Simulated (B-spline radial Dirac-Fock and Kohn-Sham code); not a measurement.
**Auger decay of the L3 hole in At⁷⁺**

System: At⁷⁺, configuration [Xe] 4f14 5d10, inside a Watson sphere of charge -7 and radius 3 Å (a model of the Madelung potential; inside it an electron's potential energy is raised by 33.6 eV).

Method: one-electron (LDA, Dirac) transition rates at Dirac-Fock energies. Computed with a radial finite-basis atomic code. Kinetic energies are configuration averages from the vacuum level; the two-hole energies are estimated from single-hole states.

| transition | kinetic energy (eV) | width (meV) | share (%) |
| --- | --- | --- | --- |
| L3-M1M3 | 6337.2 | 125 | 3.0 |
| L3-M2M3 | 6644.3 | 216 | 5.1 |
| L3-M3M3 | 7231.7 | 254 | 6.1 |
| L3-M2M5 | 7269.5 | 96.0 | 2.3 |
| L3-M3M4 | 7738.5 | 286 | 6.8 |
| L3-M3M5 | 7865.5 | 381 | 9.1 |
| L3-M4M5 | 8362.4 | 798 | 19.1 |
| L3-M5M5 | 8486.7 | 506 | 12.1 |
| L3-M3N2 | 9773.7 | 50.0 | 1.2 |
| L3-M3N3 | 9925.4 | 102 | 2.4 |
| L3-M3N4 | 10150.7 | 60.8 | 1.5 |
| L3-M3N5 | 10179.3 | 79.2 | 1.9 |
| L3-M5N3 | 10557.7 | 65.7 | 1.6 |
| L3-M4N5 | 10690.6 | 120 | 2.9 |
| L3-M5N4 | 10783.5 | 147 | 3.5 |
| L3-M5N5 | 10812.9 | 175 | 4.2 |

The listed channels hold 83 % of the non-radiative rate. Summed by principal shells, of 4.19 eV in all: LMM 65.9 %, LMN 26.5 %, LMO 4.2 %, LNN 2.5 %, LNO 0.8 %.
